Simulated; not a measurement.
Pa4+, configuration [Xe] 4f14 5d10 5f1 6s1 6p6 6f1 (not the ground configuration).

Calculated with a radial shooting solver on a logarithmic mesh with Libxc functionals: scalar-relativistic Kohn-Sham, RPBE, spin-polarised, spherical densities, point nucleus; open shells are filled with parallel spins first (spin-orbit coupling, left out, can overturn this in heavy ions).

Energy parts (eV):
| part | energy |
|---|---|
| total | -740195.86 |
| kinetic | 867766.20 |
| electron-nucleus | -1867417.72 |
| Hartree | 272021.58 |
| exchange-correlation | -12565.92 |

Orbitals (lengths in bohr, moments of r in powers of bohr; r(90%) holds 90 % of the orbital's charge):
[
 {"orbital": "1s up", "occ.": "1", "eigenvalue (eV)": "-113105.0", "<1/r>": "120.7", "r(90%)": "0.0256"},
 {"orbital": "1s down", "occ.": "1", "eigenvalue (eV)": "-113104.9", "<1/r>": "120.7", "r(90%)": "0.0256"},
 {"orbital": "2s up", "occ.": "1", "eigenvalue (eV)": "-21097.23", "<1/r>": "28.41", "r(90%)": "0.0909"},
 {"orbital": "2s down", "occ.": "1", "eigenvalue (eV)": "-21097.19", "<1/r>": "28.41", "r(90%)": "0.0909"},
 {"orbital": "2p up", "occ.": "3", "eigenvalue (eV)": "-17587.03", "<1/r>": "23.82", "r(90%)": "0.0885"},
 {"orbital": "2p down", "occ.": "3", "eigenvalue (eV)": "-17586.99", "<1/r>": "23.82", "r(90%)": "0.0885"},
 {"orbital": "3s up", "occ.": "1", "eigenvalue (eV)": "-5341.189", "<1/r>": "10.48", "r(90%)": "0.221"},
 {"orbital": "3s down", "occ.": "1", "eigenvalue (eV)": "-5341.037", "<1/r>": "10.48", "r(90%)": "0.221"},
 {"orbital": "3p up", "occ.": "3", "eigenvalue (eV)": "-4364.537", "<1/r>": "9.181", "r(90%)": "0.231"},
 {"orbital": "3p down", "occ.": "3", "eigenvalue (eV)": "-4364.380", "<1/r>": "9.181", "r(90%)": "0.231"},
 {"orbital": "3d up", "occ.": "5", "eigenvalue (eV)": "-3506.250", "<1/r>": "8.530", "r(90%)": "0.217"},
 {"orbital": "3d down", "occ.": "5", "eigenvalue (eV)": "-3506.121", "<1/r>": "8.530", "r(90%)": "0.217"},
 {"orbital": "4s up", "occ.": "1", "eigenvalue (eV)": "-1385.803", "<1/r>": "4.565", "r(90%)": "0.466"},
 {"orbital": "4s down", "occ.": "1", "eigenvalue (eV)": "-1385.665", "<1/r>": "4.565", "r(90%)": "0.466"},
 {"orbital": "4p up", "occ.": "3", "eigenvalue (eV)": "-1066.786", "<1/r>": "4.023", "r(90%)": "0.506"},
 {"orbital": "4p down", "occ.": "3", "eigenvalue (eV)": "-1066.653", "<1/r>": "4.023", "r(90%)": "0.506"},
 {"orbital": "4d up", "occ.": "5", "eigenvalue (eV)": "-741.8466", "<1/r>": "3.634", "r(90%)": "0.539"},
 {"orbital": "4d down", "occ.": "5", "eigenvalue (eV)": "-741.6991", "<1/r>": "3.634", "r(90%)": "0.539"},
 {"orbital": "4f up", "occ.": "7", "eigenvalue (eV)": "-395.6990", "<1/r>": "3.288", "r(90%)": "0.562"},
 {"orbital": "4f down", "occ.": "7", "eigenvalue (eV)": "-395.5086", "<1/r>": "3.288", "r(90%)": "0.562"},
 {"orbital": "5s up", "occ.": "1", "eigenvalue (eV)": "-341.2032", "<1/r>": "2.047", "r(90%)": "0.962"},
 {"orbital": "5s down", "occ.": "1", "eigenvalue (eV)": "-340.6962", "<1/r>": "2.048", "r(90%)": "0.960"},
 {"orbital": "5p up", "occ.": "3", "eigenvalue (eV)": "-243.3464", "<1/r>": "1.767", "r(90%)": "1.09"},
 {"orbital": "5p down", "occ.": "3", "eigenvalue (eV)": "-242.6716", "<1/r>": "1.770", "r(90%)": "1.09"},
 {"orbital": "5d up", "occ.": "5", "eigenvalue (eV)": "-139.1660", "<1/r>": "1.465", "r(90%)": "1.31"},
 {"orbital": "5d down", "occ.": "5", "eigenvalue (eV)": "-138.1713", "<1/r>": "1.470", "r(90%)": "1.31"},
 {"orbital": "6s up", "occ.": "1", "eigenvalue (eV)": "-88.6439", "<1/r>": "0.9047", "r(90%)": "2.05"},
 {"orbital": "6s down", "occ.": "0", "eigenvalue (eV)": "-86.9334", "<1/r>": "0.9021", "r(90%)": "2.06"},
 {"orbital": "6p up", "occ.": "3", "eigenvalue (eV)": "-62.9516", "<1/r>": "0.7521", "r(90%)": "2.43"},
 {"orbital": "6p down", "occ.": "3", "eigenvalue (eV)": "-61.4951", "<1/r>": "0.7460", "r(90%)": "2.45"},
 {"orbital": "5f up", "occ.": "1", "eigenvalue (eV)": "-45.4303", "<1/r>": "0.9726", "r(90%)": "2.06"},
 {"orbital": "5f down", "occ.": "0", "eigenvalue (eV)": "-43.9843", "<1/r>": "0.9740", "r(90%)": "2.07"},
 {"orbital": "6d up", "occ.": "0", "eigenvalue (eV)": "-36.6432", "<1/r>": "0.5631", "r(90%)": "3.28"},
 {"orbital": "6d down", "occ.": "0", "eigenvalue (eV)": "-35.7048", "<1/r>": "0.5553", "r(90%)": "3.30"},
 {"orbital": "7s up", "occ.": "0", "eigenvalue (eV)": "-33.0111", "<1/r>": "0.4265", "r(90%)": "4.22"},
 {"orbital": "7s down", "occ.": "0", "eigenvalue (eV)": "-32.3240", "<1/r>": "0.4281", "r(90%)": "4.16"},
 {"orbital": "7p up", "occ.": "0", "eigenvalue (eV)": "-25.8473", "<1/r>": "0.3537", "r(90%)": "4.99"},
 {"orbital": "7p down", "occ.": "0", "eigenvalue (eV)": "-24.9680", "<1/r>": "0.3631", "r(90%)": "4.87"},
 {"orbital": "6f up", "occ.": "1", "eigenvalue (eV)": "-17.8729", "<1/r>": "0.3276", "r(90%)": "5.63"},
 {"orbital": "7f up", "occ.": "0", "eigenvalue (eV)": "-10.6952", "<1/r>": "0.2018", "r(90%)": "9.54"}
]

The highest occupied level is 6f up at -17.873 eV. The configuration is held as typed, so some empty levels lie below it. Spin moment in Bohr magnetons: 3.

Cost: the calculation behind this needed 0.54 s of wall time on one thread (processor not recorded).
